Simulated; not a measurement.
A set of 12 reactions (substitution), with CCSD(T)/CBS values in kJ/mol:

| reaction | ΔE |
| --- | --- |
| `CN(C)CO` + `[OH][Ti]([F])([Cl])[SeH]` → `C[O][Ti]([F])([Cl])[SeH]` + `CNCO` | 15.7 |
| `C=CCC` + `N=C[SeH]` → `C=C/N=C\[SeH]` + `CC` | -2.6 |
| `[SiH3]C#CC=S` + `CCN` → `CCNC=S` + `C#C[SiH3]` | -45.0 |
| `CC[O][AlH][I]` + `BN[SiH2]Cl` → `BN(CC)[SiH2]Cl` + `[OH][AlH][I]` | -20.2 |
| `F[C@@H]([SiH3])[C@@H](F)Cl` + `SS` → `FC([SiH3])SS` + `FCCl` | -1.7 |
| `F/C=C/C(F)(F)F` + HCl → `F/C=C/Cl` + `FC(F)F` | 47.6 |
| `C/C=C(/C)F` + `OB([SiH3])Cl` → `COB([SiH3])Cl` + `C/C=C\F` | 74.0 |
| `CC(F)(F)CCl` + H–F → `CC(F)(F)CF` + HCl | 27.2 |
| `C[B](C)[ZnH]` + `FC1NCO1` → `CN1COC1F` + `C[BH][ZnH]` | 64.1 |
| `N=C([SiH3])CCl` + H₂Te → `N=C([SiH3])[TeH]` + `CCl` | -7.6 |
| `C[B](C)[ZnH]` + `C[AsH]C` → `C[As](C)C` + `C[BH][ZnH]` | 23.4 |
| `CB(Cl)CN` + `O[SiH2]N[SiH2]Cl` → `CN([SiH2]O)[SiH2]Cl` + `NCBCl` | 100.2 |

Isolated molecules relaxed with PBE0-D4/def2-TZVP; ΔE leaves out vibrations. CCSD(T)/CBS adds triple-zeta CCSD(T) − MP2 to the extrapolated MP2 energy (def2 sets, frozen cores). This one scheme is used for every species. Double bonds are as drawn, so ΔE can hold a change between cis and trans. DFT in def2-TZVPP. B3LYP here is the variant with VWN-RPA as its local correlation; programs differ in this. Elements past krypton have def2 core potentials. For As, I, Se, Te, Ti outer-core shells are correlated without core-valence functions, which leaves a few kJ/mol of doubt a bond. Scalar relativity is left out up to krypton. Each species was taken in one conformer, which may not be the lowest.

(1) Give the mean, mean absolute and largest difference (level minus CCSD(T)/CBS, kJ/mol) for: PBE-D4, PBE0-D4, ωB97X-V, ωB97M-V, PBE, PBE0, B3LYP, HF/def2-TZVPP, MP2/def2-TZVPP, CCSD/def2-TZVPP, CCSD(T)/def2-TZVPP, HF/def2-QZVPP, MP2/def2-QZVPP, MP2/CBS(def2). (An estimate is asked.)

The largest T1 diagnostic in the set is 0.023, for `[OH][Ti]([F])([Cl])[SeH]` (customary mark 0.02).

CCSD(T)/CBS is a level of theory with its own doubt, and the functionals carry their triple-zeta basis error, so these figures describe this set and don't rank the functionals.

Results:

(1) The program gave:
```csv
level,mean,mean absolute,largest
PBE-D4,-2.6,5.0,-12.3
PBE0-D4,-0.7,3.6,-6.1
ωB97X-V,-1.1,4.5,-12.7
ωB97M-V,0.5,3.6,-10.0
PBE,-1.7,5.7,-11.0
PBE0,0.2,4.5,-9.8
B3LYP,-1.7,5.6,-18.6
HF/def2-TZVPP,-0.9,10.9,-26.3
MP2/def2-TZVPP,-0.4,2.4,-4.4
CCSD/def2-TZVPP,0.7,3.6,-9.9
CCSD(T)/def2-TZVPP,-0.2,2.5,-6.7
HF/def2-QZVPP,-1.1,10.9,-26.1
MP2/def2-QZVPP,-0.4,3.4,8.0
MP2/CBS(def2),-0.2,4.2,10.7
```

Wall times of runs on species here (2 to 15 atoms): PBE-D4/def2-TZVPP single point (45 runs), 0.2 to 4.6 s each on 2 to 4 threads, plus one NVIDIA H100 GPU for 3 of the runs; wB97X-V/def2-TZVPP single point (45 runs), 0.4 to 17 s each on 2 to 4 threads, plus one NVIDIA H100 GPU for 3 of the runs; CCSD(T)/def2-QZVPP single point (8 runs), 0.75 s to 4.8 min each on 2 to 4 threads; PBE0-D4/def2-TZVP vibrational analysis (28 runs), 1.2 s to 3.4 min each on 2 to 4 threads, plus one NVIDIA H100 GPU for one of the runs. They ran on various AMD EPYC, Arm Neoverse and Intel Xeon processors (where recorded). Some hosts and some GPUs were shared with other jobs. The program was a development build.
